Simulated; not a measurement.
Results of a calculation; reference values are marked as such.
Kinetic energies: the exact non-interacting value of the Kohn-Sham orbitals and orbital-free approximations, in hartree. Species: Am2+ [Rn] 5f7; Ba+ [Xe] 6s1; Ca2+ [Ar]. Level of theory: non-relativistic Kohn-Sham, r2SCAN, spin-polarised, spherical densities, point nucleus; meta-GGA in the generalised Kohn-Sham scheme (a radial shooting solver on a logarithmic mesh with Libxc functionals). Every spin shell is full or empty, so the densities are truly spherical. Functionals are evaluated on that one density, not self-consistently.

functional         Am2+      Ba+     Ca2+
exact           27695.0  7883.46  676.246
Thomas-Fermi      26491   7477.9   629.52
TF + vW/9         27520   7828.9   672.18
TF + vW/5         28342   8109.7   706.31
LC94              27709   7887.0   677.09
APBEK             27714   7890.7   677.87
revAPBEK          27748   7903.9   680.00
Thakkar           27472   7833.7   675.12
DePristo-Kress    27645   7873.2   676.67

Timing: 3 timed runs behind this took 0.12 to 0.32 s of wall time each, on one thread (processor not recorded).
